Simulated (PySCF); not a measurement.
1,2-dichlorocyclobutene (C₄H₄Cl₂), SMILES ClC1CCC=1Cl.

Coordinates come from a B3LYP-D3(BJ)/def2-SVP optimisation.

Two levels are set side by side: TDA-PBE/def2-SVPD (PySCF) and TDA-PBE0/def2-SVPD (PySCF). Vertical, same geometry. The lowest singlet is HOMO→LUMO+1 98 % with PBE and HOMO→LUMO+1 96 % with the other functional; states are paired by order. Differences are taken from unrounded values.

```tsv
quantity	TDA-PBE0
lowest singlet excitation (eV)	6.21
lowest triplet excitation (TDA) (eV)	3.94
first bright state (f over 0.05) (eV)	6.68
its oscillator strength	0.41
```

Task: What does TDA-PBE give, and how far is it from TDA-PBE0? (The exact figures need the calculation; the answer reports its results.)

Result: 
| quantity | TDA-PBE | TDA-PBE minus TDA-PBE0 |
|---|---|---|
| lowest singlet excitation (eV) | 5.69 | -0.52 |
| lowest triplet excitation (TDA) (eV) | 3.99 | 0.05 |
| first bright state (f over 0.05) (eV) | 6.30 | -0.38 |
| its oscillator strength | 0.33 | -0.08 |

A lower first singlet is the usual sign of a functional without exact exchange. Differences between two approximate levels are no errors against the true value.

Rough cost on one machine, each run with all the roots and properties that it gave: TDA-PBE0 against TDA-PBE about 3 times.
